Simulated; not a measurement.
Values are calculated unless marked as measured or tabulated.
Species: Md III. Configuration: [Rn] 5f13. Level of theory: scalar-relativistic Kohn-Sham, BLYP, spin-polarised, spherical densities, finite nucleus; open shells are filled with parallel spins first (spin-orbit coupling, left out, can overturn this in heavy ions); Fermi nuclear charge, rms radius 5.89 fm (estimated from 0.836 A^(1/3) + 0.57 fm) (a radial shooting solver on a logarithmic mesh with Libxc functionals).

X-ray form factor f0, the Fourier transform of the density (f0(0) = 99):

sin(theta)/lambda (1/angstrom),f0 (electrons)
0.05,98.055
0.1,95.390
0.15,91.444
0.2,86.756
0.25,81.812
0.3,76.965
0.4,68.253
0.5,61.087
0.6,55.224
0.8,46.208
1,39.592
1.25,33.343
1.5,28.329
2,20.622

The calculation behind this needed 0.4 s of wall time on one thread (processor not recorded).
